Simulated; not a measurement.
Consider the substitution at a C–Si bond: `F[SiH2]C(F)[SiH3]` + NH₃ → `NC(F)[SiH3]` + `F[SiH3]`.

Gas-phase electronic energies from the program, PBE0-D4/def2-TZVP geometries. CCSD(T)/CBS is the MP2 limit (def2-TZVPP, def2-QZVPP) plus CCSD(T) − MP2 in def2-TZVPP, frozen cores. This one scheme is used for every species. Functionals use def2-TZVPP. One conformer a species, not always the lowest.

```tsv
level	ΔE (eV)
PBE-D4	0.23
ωB97X-V	0.21
B2PLYP	0.20
PBE0	0.20
CCSD(T)/def2-TZVPP	0.24
HF/def2-QZVPP	0.14
SCS-MP2/def2-QZVPP	0.24
CCSD/CBS(def2)	0.27
```

Problem. What does CCSD(T)/CBS give? (Estimate.)

Solution. Computed: +0.28 eV. The listed levels differ from it by -0.05, -0.07, -0.08, -0.08, -0.04, -0.14, -0.04, -0.01 eV.

Largest T1 diagnostic among the species: 0.012.

In def2-TZVPP, CCSD(T) changes the Hartree–Fock value by +0.11 eV (the triples alone add +0.00 eV) and MP2 changes it by +0.11 eV. The D4 term adds +0.05 eV with B3LYP and +0.03 eV with PBE0; it sums over pairs of atoms, weighted by their polarisabilities, and B3LYP, whose exchange is more repulsive, gets the larger term.

B3LYP here is the variant with VWN-RPA as its local correlation; programs differ in this.

CCSD(T)/CBS has its own doubt, a few kJ/mol and more with outer-core shells, so smaller differences from it don't rank the levels.

Wall-clock times of runs on species here (4 to 11 atoms): PBE-D4/def2-TZVPP single point (4 runs), 0.65 to 3.3 s each; CCSD(T)/def2-TZVPP single point (4 runs), 1.4 s to 3.3 min each. They ran on 2 to 4 threads of AMD EPYC 7R13 or Arm Neoverse V1 (where recorded). Some hosts were shared, so the times are rough. The program was a development build.
